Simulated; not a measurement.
A set of 12 reactions (redistribution), with CCSD(T)/CBS values in kJ/mol:

```tsv
reaction	ΔE
`C[O][Al]([NH2])[SH]` + `COB(F)O[SiH3]` → `C[O][Al]([NH2])[O]C` + `FB(S)O[SiH3]`	57.5
`C[N](C)[Zn][OH]` + `CS[SiH2]N` → `C[N](C)[ZnH]` + `CS[SiH](N)O`	-70.6
`CO[SiH2][SiH2]F` + `O[SiH2][CH2][GaH2]` → `O[SiH2][SiH2][SiH2]F` + `CO[CH2][GaH2]`	220.7
`C[Si](F)(Cl)[GeH3]` + `F[SiH]([SiH3])I` → `C[Si](F)(Cl)I` + `F[SiH]([SiH3])[GeH3]`	3.4
`N[SiH2]O[SiH2]N` + `[SiH3]C1[SiH2]S1` → `N[SiH2]O[SiH2][SiH3]` + `NC1[SiH2]S1`	146.6
`[OH][Al]([SiH3])[Br]` + `C[SiH](O)O` → `C[SiH](O)[SiH3]` + `[OH][Al]([OH])[Br]`	4.4
`N[SiH2][CH2][GaH2]` + `[OH][AlH][CH2][SeH]` → `N[SiH2]C[SeH]` + `[OH][AlH][CH2][GaH2]`	-19.9
`C[N](C)[Zn][OH]` + `C[SiH](C)[SiH3]` → `[OH][Zn][SiH3]` + `CN(C)[SiH](C)C`	-86.0
`C[SiH2][Zn][F]` + `NB(F)Cl` → `C[SiH2]B(N)F` + `[F][Zn][Cl]`	14.2
`CN[SiH2][AsH2]` + `C[SiH2][SiH2]S` → `C[SiH2][SiH2][AsH2]` + `CN[SiH2]S`	-12.9
`[NH2][Nb]([OH])(=[S])[Cl]` + `[MgH][Cl]` → `[NH2][Nb](=[S])([Cl])[Cl]` + `[OH][MgH]`	47.8
`N[SiH2]O[SiH2]N` + `[SiH3]C[O][SnH3]` → `N[SiH2]OC[SiH3]` + `N[SiH2][O][SnH3]`	-3.0
```

Calculated with an electronic-structure code (gas phase, PBE0-D4/def2-TZVP geometries, no zero-point term in ΔE). CCSD(T)/CBS adds triple-zeta CCSD(T) − MP2 to the extrapolated MP2 energy (def2 sets, frozen cores). Functionals use def2-TZVPP. B3LYP here is the variant with VWN-RPA as its local correlation; programs differ in this. def2 core potentials past Kr. For As, Br, Ga, Ge, I, Mg, Nb, Se, Sn outer-core shells are correlated without core-valence functions, which leaves a few kJ/mol of doubt a bond. Scalar relativity is left out up to krypton. One conformer a species, not always the lowest. Close contacts that the SMILES don't draw, and that count in the energies: Ga···O 2.24 Å in `O[SiH2][CH2][GaH2]`; Se···Al 2.72 Å in `[OH][AlH][CH2][SeH]`; Ga···O 2.25 Å in `[OH][AlH][CH2][GaH2]`.

(1) Give the mean, mean absolute and largest difference (level minus CCSD(T)/CBS, kJ/mol) for: PBE-D4, PBE0-D4, B3LYP-D4, ωB97X-V, PBE, PBE0, B3LYP, HF/def2-TZVPP, MP2/def2-TZVPP, CCSD/def2-TZVPP, HF/def2-QZVPP, MP2/def2-QZVPP, SCS-MP2/def2-QZVPP, HF/CBS(def2). (Estimate.)

The largest T1 diagnostic in the set is 0.023, for `[NH2][Nb]([OH])(=[S])[Cl]` (customary mark 0.02).

CCSD(T)/CBS is a level of theory with its own doubt, and the functionals carry their triple-zeta basis error, so these figures describe this set and don't rank the functionals.

Answers

(1) The calculation gave: 
```tsv
level	mean	mean absolute	largest
PBE-D4	-2.8	9.4	-38.2
PBE0-D4	-1.9	6.5	-24.4
B3LYP-D4	-2.0	6.1	-17.8
ωB97X-V	-0.6	4.3	15.4
PBE	-1.5	10.3	-35.3
PBE0	-0.7	7.0	-21.7
B3LYP	0.1	6.4	-17.4
HF/def2-TZVPP	2.5	8.6	27.7
MP2/def2-TZVPP	1.1	5.1	12.6
CCSD/def2-TZVPP	0.7	1.9	8.7
HF/def2-QZVPP	2.5	8.7	25.9
MP2/def2-QZVPP	1.0	4.9	-15.6
SCS-MP2/def2-QZVPP	0.9	3.5	11.3
HF/CBS(def2)	2.5	8.8	25.7
```

Wall-clock times of runs on species here (3 to 19 atoms): PBE-D4/def2-TZVPP single point (46 runs), 0.4 to 9.5 s each on 2 to 4 threads, plus one NVIDIA H100 GPU for 2 of the runs; B3LYP-D4/def2-TZVPP single point (46 runs), 0.5 to 16 s each on 2 to 4 threads, plus one NVIDIA H100 GPU for 2 of the runs; CCSD(T)/def2-QZVPP single point (2 runs), 6 to 7.5 s each on 2 to 4 threads; MP2/def2-QZVPP single point (39 runs), 4.2 to 54 s each on 2 to 4 threads, plus one NVIDIA H100 GPU for 4 of the runs; PBE0-D4/def2-TZVP relaxation (46 runs), 1.7 s to 3.5 min each on 2 to 4 threads, plus one NVIDIA H100 GPU for 4 of the runs; CCSD(T)/def2-TZVPP single point (41 runs), 0.9 s to 23 min each on 2 to 4 threads, plus one NVIDIA H100 GPU for 4 of the runs. They ran on various AMD EPYC, Arm Neoverse and Intel Xeon processors (where recorded). Some hosts and some GPUs were shared, so the times are rough. The program was a development build.
